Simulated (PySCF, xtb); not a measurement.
C₂H₄ClFOSi, SMILES CC(=O)[Si@@H](F)Cl.

GFN2-xTB (xtb) at its own geometry gives an orbital gap of 2.86 eV and a dipole moment of 1.14 D.

The structure is a stationary point at B3LYP-D3(BJ)/def2-SVP. The structure was generated by enumeration; whether it is a known compound was not checked. Other conformers were not sampled.

**Question.** What does HF/def2-TZVP in PySCF give? (An estimate is asked for; the answer gives what the named calculation found.)

**Answer.** gap 13.36 eV (levels -11.10 and 2.26 eV), dipole 1.39 D.
